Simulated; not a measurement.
Ds I, configuration [Rn] 5f14 6d9 7s1 (a chosen configuration; the ground configuration is not known). Calculated with a radial shooting solver on a logarithmic mesh with Libxc functionals: Dirac Kohn-Sham, LDA (Slater exchange, Perdew-Zunger correlation), spin-unpolarised, spherical densities, finite nucleus; open shells fill j = l - 1/2 first; Fermi nuclear charge, rms radius 6.05 fm (estimated from 0.836 A^(1/3) + 0.57 fm).

X-ray form factor f0, the Fourier transform of the density (f0(0) = 110):

sin(theta)/lambda (1/angstrom)  f0 (electrons)
0.05                                   108.577
0.1                                    104.823
0.15                                    99.804
0.2                                     94.413
0.25                                    89.133
0.3                                     84.155
0.4                                     75.252
0.5                                     67.666
0.6                                     61.224
0.8                                     51.100
1                                       43.739
1.25                                    37.085
1.5                                     32.059
2                                       24.251

The calculation behind this needed 0.25 s (wall time) on one thread (processor not recorded).
